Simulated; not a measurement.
Reactions of `C[Si](O)(F)Cl`.

Calculated with an electronic-structure code (gas phase, PBE0-D4/def2-TZVP geometries, no zero-point term in ΔE). CBS: MP2 limit from def2 TZ/QZ plus the TZ coupled-cluster correction, frozen cores. This one scheme is used for every species. Functionals use def2-TZVPP. B3LYP here is the variant with VWN-RPA as its local correlation; programs differ in this. Elements past krypton have def2 core potentials. For Ge, In, Mg, Sn, Y outer-core shells are correlated without core-valence functions, which leaves a few kJ/mol of doubt a bond. Scalar relativity is left out up to krypton. Each species was taken in one conformer, which may not be the lowest.

```json
{"reaction": "`C[Si](O)(F)Cl` + `FC[CH](F)[GeH3]` → `C[Si](O)(F)F` + `F[CH]([GeH3])CCl`", "B3LYP-D4 (kJ/mol)": "-68", "r2SCAN-D4 (kJ/mol)": "-67", "ωB97X-V (kJ/mol)": "-65", "CCSD/CBS(def2) (kJ/mol)": "-76"}
{"reaction": "`C[Si](O)(F)Cl` + `N=C=C[O][AlH2]` → `C[Si](F)(Cl)[O][AlH2]` + `N=C=CO`", "B3LYP-D4 (kJ/mol)": "-21", "r2SCAN-D4 (kJ/mol)": "-20", "ωB97X-V (kJ/mol)": "-21", "CCSD/CBS(def2) (kJ/mol)": "-24"}
{"reaction": "`C[Si](O)(F)Cl` + `[CH3][In]([F])[C]#N` → `C[Si](O)(Cl)C#N` + `[CH3][In]([F])[F]`", "B3LYP-D4 (kJ/mol)": "83", "r2SCAN-D4 (kJ/mol)": "84", "ωB97X-V (kJ/mol)": "88", "CCSD/CBS(def2) (kJ/mol)": "93"}
{"reaction": "`C[Si](O)(F)Cl` + `F[SiH2]CS` → `O[Si](F)(Cl)CS` + `C[SiH2]F`", "B3LYP-D4 (kJ/mol)": "3", "r2SCAN-D4 (kJ/mol)": "5", "ωB97X-V (kJ/mol)": "4", "CCSD/CBS(def2) (kJ/mol)": "4"}
{"reaction": "`C[Si](O)(F)Cl` + `O=C=[N][Sn]([F])([F])[F]` → `C[Si](F)(Cl)N=C=O` + `[OH][Sn]([F])([F])[F]`", "B3LYP-D4 (kJ/mol)": "24", "r2SCAN-D4 (kJ/mol)": "25", "ωB97X-V (kJ/mol)": "28", "CCSD/CBS(def2) (kJ/mol)": "30"}
{"reaction": "`C[Si](O)(F)Cl` + NH₃ → `C[Si](N)(O)F` + HCl", "B3LYP-D4 (kJ/mol)": "42", "r2SCAN-D4 (kJ/mol)": "46", "ωB97X-V (kJ/mol)": "42", "CCSD/CBS(def2) (kJ/mol)": "40"}
{"reaction": "`C[Si](O)(F)Cl` + `[CH3][Y]([OH])[OH]` → `O[Si](O)(F)Cl` + `[CH3][Y]([CH3])[OH]`", "B3LYP-D4 (kJ/mol)": "109", "r2SCAN-D4 (kJ/mol)": "104", "ωB97X-V (kJ/mol)": "112", "CCSD/CBS(def2) (kJ/mol)": "106"}
{"reaction": "`C[Si](O)(F)Cl` + `BN[SiH2]NC` → `BN[Si](C)(O)F` + `CN[SiH2]Cl`", "B3LYP-D4 (kJ/mol)": "-8", "r2SCAN-D4 (kJ/mol)": "-7", "ωB97X-V (kJ/mol)": "-8", "CCSD/CBS(def2) (kJ/mol)": "-9"}
{"reaction": "`C[Si](O)(F)Cl` + `[NH2][Mg][SH]` → `C[Si](N)(O)F` + `[SH][Mg][Cl]`", "B3LYP-D4 (kJ/mol)": "-101", "r2SCAN-D4 (kJ/mol)": "-101", "ωB97X-V (kJ/mol)": "-102", "CCSD/CBS(def2) (kJ/mol)": "-104"}
{"reaction": "`C[Si](O)(F)Cl` + CH₃NH₂ → `CN[Si](O)(F)Cl` + CH₄", "B3LYP-D4 (kJ/mol)": "-66", "r2SCAN-D4 (kJ/mol)": "-64", "ωB97X-V (kJ/mol)": "-62", "CCSD/CBS(def2) (kJ/mol)": "-64"}
```

**Question.** Give the CCSD(T)/CBS values in the same order. (Best estimate.)

**Answer.** The program gave: -76, -23, 90, 4, 29, 42, 107, -8, -100, -64 kJ/mol.

Largest T1 diagnostic: 0.016, for `O=C=[N][Sn]([F])([F])[F]`.

Wall times of runs on species here (2 to 14 atoms): PBE0-D4/def2-TZVPP single point (30 runs), 0.2 to 6.5 s each on 2 to 4 threads, plus one NVIDIA H100 GPU for 2 of the runs; r2SCAN-D4/def2-TZVPP single point (30 runs), 0.6 to 8.5 s each on 2 to 4 threads, plus one NVIDIA H100 GPU for 2 of the runs; PBE0-D4/def2-TZVP relaxation (30 runs), 0.65 s to 4.5 min each on 2 to 4 threads, plus one NVIDIA H100 GPU for 4 of the runs; PBE0-D4/def2-TZVP vibrational analysis (21 runs), 1.5 s to 4.8 min each on 2 to 4 threads, plus one NVIDIA H100 GPU for one of the runs. They ran on various AMD EPYC, Arm Neoverse and Intel Xeon processors (where recorded). Some hosts and some GPUs were shared, and the program was a development build.
